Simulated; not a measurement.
A nudged elastic band was laid between two geometries of BF3 + H2O (7 atoms, charge 0, multiplicity 1).

The calculation used UKS BLYP-D4/def2-SVP.

```yaml
movable_images: 7
climbing_image: yes
spring: 5.0 eV/Å²
optimiser: quadratic models (default)
start_path: through a guess of the saddle point
force_threshold: 0.05 eV/Å
iteration_limit: 60
end_points: relaxed
```

Image 0:

```xyz
7
Properties=species:S:1:pos:R:3
B -0.458 -0.647 -0.057
F -1.326 -0.016 -0.894
F 0.187 -1.730 -0.528
F -0.760 -0.618 1.269
H 0.546 1.374 -0.603
O 0.908 0.647 -0.053
H 0.903 0.990 0.866
```

Image 8:

```xyz
7
Properties=species:S:1:pos:R:3
B 0.107 -0.723 0.370
F -1.143 0.899 -1.328
F 0.174 -1.710 -0.513
F -0.704 -0.828 1.426
H -0.224 1.002 -1.123
O 0.937 0.364 0.212
H 0.851 0.995 0.954
```

(1) Which bonds break or form, and what moves?

(2) Give the energies along the band, and the barrier.

(3) What is the geometry of the highest image?

(4) What are the harmonic wavenumbers there?

## Answers

(1) Bonds broken: B1–F2, H5–O6. Bonds formed: F2–H5. BF3 + H2O becomes BF2HO + FH.

(2) The run converged. The highest image is number 4 of 0 to 8, 0.91 eV above the first end and 0.47 eV above the last; the last end lies 0.44 eV above the first. A vibrational analysis at the climbing image gives one clearly imaginary mode, 859i cm⁻¹: a first-order saddle point. The orbitals stay closed-shell, which can raise the energy where a bond breaks towards radicals; this wasn't checked here.

```
image  path coordinate (Å)  energy (eV)  B1–F2 (Å)  H5–O6 (Å)  F2–H5 (Å)
    0                 0.00         0.00       1.36       0.98       2.35
    1                 0.26         0.04       1.38       0.98       2.02
    2                 0.52         0.22       1.42       1.00       1.69
    3                 0.78         0.62       1.53       1.09       1.39
    4                 1.04         0.91       1.69       1.29       1.14
    5                 1.30         0.73       1.91       1.53       1.00
    6                 1.56         0.53       2.19       1.73       0.96
    7                 1.82         0.46       2.45       1.86       0.95
    8                 2.08         0.44       2.66       1.88       0.95
```

(3) 
```xyz
7
Properties=species:S:1:pos:R:3
B -0.144 -0.560 0.087
F -1.022 0.406 -0.978
F 0.173 -1.690 -0.558
F -0.820 -0.629 1.251
H -0.052 0.947 -0.720
O 0.910 0.524 0.033
H 0.954 1.002 0.885
```

(4) 859i, 270, 356, 384, 440, 487, 633, 750, 911, 1002, 1196, 1215, 1407, 1944, 3669 cm⁻¹.

The run took 65 s on 2 threads of Intel(R) Xeon(R) 6975P-C (Granite Rapids), with other jobs on the host, peak memory 0.18 GiB.
